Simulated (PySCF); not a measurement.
Ranking problems on computed properties.

All species are isolated and taken at one optimised geometry, non-relativistic unless stated; the electronic structure was computed with PySCF and density fitting.

The conformers computed, where there is a choice (atom-mapped SMILES and torsion angles):
- `[CH2:1]=[CH:2][c:3]1[cH:4][cH:5][c:6]([C:7]([CH3:8])=[O:9])[cH:10][cH:11]1`: C1–C2–C3–C4 179°, C5–C6–C7–C8 1°
- `[CH3:1][CH:2]([CH3:3])[CH2:4][PH:5][CH2:6][CH2:7][C:8]#[N:9]`: C1–C2–C4–P5 -65°, C2–C4–P5–C6 -169°, C4–P5–C6–C7 168°, P5–C6–C7–C8 178°
- `[CH3:1][O:2][C@@H:3]([F:4])[C@@H:5]([CH3:6])[O:7][SiH3:8]`: C1–O2–C3–F4 59°, O2–C3–C5–C6 180°, C3–C5–O7–Si8 34°
- `[CH3:1][CH2:2][Si:3]([F:4])([O:5][CH3:6])[O:7][CH3:8]`: C1–C2–Si3–F4 177°, C2–Si3–O5–C6 62°, C2–Si3–O7–C8 178°
- `[CH2:1]=[CH:2][CH2:3][SiH2:4][SH:5]`: C1–C2–C3–Si4 -102°, C2–C3–Si4–S5 59°, H–S5–Si4–C3 -25°
- `[CH3:1][CH:2][C:3]([NH2:4])=[O:5]`: C1–C2–C3–N4 -179°, H–N4–C3–C2 -174°, H–N4–C3–C2 -11°

The conformers of `CNP1CCC(C)=C1C` and `NCCC[Si@@H](N)O[SiH3]` aren't listed.

Problem. Rank by dipole moment, lowest first (PBE0/pcSseg-1 at GFN2-xTB geometries).
A. `C=CC[SiH2]S`
B. `C=C1C=Cc2ccccc21`
C. `CC(C)CPCCC#N`
D. `CO[C@@H](F)[C@@H](C)O[SiH3]`
E. `[SiH3][Si]1([SiH3])[SiH2]CS1`
F. `C=Cc1ccc(C(C)=O)cc1`
G. `CC[Si](F)(OC)OC`
H. `C[C@H]1CC(=O)c2ccccc21`

Solution. B (0.52 D), G (1.38 D), E (1.83 D), A (2.23 D), D (3.06 D), F (3.24 D), H (3.64 D), C (4.05 D).

Problem. Rank by smallest rotational constant, lowest first (GFN2-xTB).
A. `c1ccc2c(c1)C=CC2=C`
B. `C=CC[SiH2]S`
C. `C[C@H]1CC(=O)C2=CC=CC=C21`
D. `CC(C)CPCCC#N`
E. `CC[Si](F)(OC)OC`
F. `C=Cc1ccc(C(C)=O)cc1`
G. `CO[C@@H](F)[C@@H](C)O[SiH3]`
H. `C[CH]C(N)=O` [radical]

Solution. D (0.412 GHz), F (0.500 GHz), C (0.720 GHz), A (0.893 GHz), G (1.047 GHz), E (1.114 GHz), B (1.509 GHz), H (2.896 GHz).

Problem. Rank by HOMO energy, lowest first (PBE0/pcSseg-1 at GFN2-xTB geometries).
A. `CNP1CCC(C)=C1C`
B. `C[C@H]1CC(=O)C2=CC=CC=C21`
C. `CC(C)CPCCC#N`
D. `[SiH3][Si]1([SiH3])[SiH2]CS1`
E. `C=CC1=CC=C(C(C)=O)C=C1`

Solution. C (-7.24 eV), B (-7.13 eV), E (-6.94 eV), D (-6.54 eV), A (-5.57 eV).

Problem. Rank by HOMO–LUMO gap, lowest first (PBE0/pcSseg-1 at GFN2-xTB geometries).
A. `C=CC[SiH2]S`
B. `CO[C@@H](F)[C@@H](C)O[SiH3]`
C. `C=C1C=Cc2ccccc21`
D. `C([Si](F)(OC)OC)C`
E. `NCCC[Si@@H](N)O[SiH3]`
F. `[SiH3][Si]1([SiH3])[SiH2]CS1`
G. `C[C@H]1CC(=O)c2ccccc21`
H. `C=CC1=CC=C(C(C)=O)C=C1`

Solution. C (4.53 eV), H (4.94 eV), F (5.38 eV), G (5.51 eV), A (6.98 eV), E (7.19 eV), B (8.87 eV), D (9.37 eV).

Timing: 11 timed runs behind this (inputs of 11 to 23 atoms) took 21 s to 1.7 min of wall time each (median 48 s), on one thread of various Arm Neoverse and Intel Xeon processors (where recorded). Some hosts were shared with other jobs.
